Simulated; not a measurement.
Level of theory: the program with frozen-core SC-NEVPT2@CASSCF(2e,2o)/aug-cc-pVTZ // B3LYP-D3(BJ)/def2-TZVPD.

Input:
```yaml
crystal:
  periodic: [false, false, false]
  atoms:
    - { symbol: N, position_ang: [-0.869938, 0.059697, -0.178954] }
    - { symbol: B, position_ang: [0.426166, 0.416477, -0.555876] }
    - { symbol: O, position_ang: [1.626302, 0.119564, 0.00245] }
    - { symbol: H, position_ang: [-1.694035, 0.353451, -0.692708] }
    - { symbol: H, position_ang: [-1.081965, -0.513055, 0.626301] }
    - { symbol: H, position_ang: [1.593471, -0.436135, 0.798787] }
basis:
  gaussian: { orbitals: aug-cc-pVTZ }
correlation:
  method: sc_nevpt2
  active_space: { window: { electrons: 2, orbitals: 2 } }
total_charge: -1
magnetization:
  spin_polarized: false
  initial_magnetization: 2
```

Output:

```
WARN dft: RAYON_NUM_THREADS=2 ignored (pool sized by the plan → 2); use --threads N
Functional definition: HF
1195 factors; integrals over basis functions are off by at most 9.3e-4 eV
mean field evaluation 1: about -4236.5944 eV, gradient 2.3e1 eV
mean field evaluation 2: about -4236.6019 eV, gradient 2.3e1 eV
mean field evaluation 4: about -4239.8699 eV, gradient 2.9e0 eV
mean field evaluation 8: about -4239.9767 eV, gradient 4.6e-1 eV
mean field evaluation 16: about -4239.9960 eV, gradient 4.5e-6 eV
mean field evaluation 32: about -4239.9963 eV, gradient 6.1e-2 eV
mean field evaluation 64: about -4240.0846 eV, gradient 3.0e0 eV
mean field evaluation 96: about -4239.9955 eV, gradient 1.1e-1 eV
a density is far from that of the atoms, so the factors are made again for it
1220 factors; integrals over basis functions are off by at most 9.3e-4 eV
mean field evaluation 128: about -4239.9689 eV, gradient 1.1e0 eV
mean field evaluation 160: about -4239.9932 eV, gradient 2.5e-1 eV
mean field evaluation 192: about -4239.2162 eV, gradient 2.6e0 eV
mean field evaluation 224: about -4239.9960 eV, gradient 1.1e-2 eV
mean field -4239.99604608 eV, -155.8169807210 hartree, gradient 2.5e-6 eV, S^2 2.000000; 13 other end points of the search recorded, 0 dependent functions left out
reference -4239.99604608 eV, -155.8169807210 hartree; 13, 11 occupied and 194, 196 virtual orbitals, 1220 factors
state -4239.99604608 eV, -155.8169807210 hartree
state -4239.99604608 eV, -155.8169807210 hartree; corrected -4254.84886405 eV, -156.3628117136 hartree
Total energy: -4254.84886405 eV, -156.3628117136 hartree
```
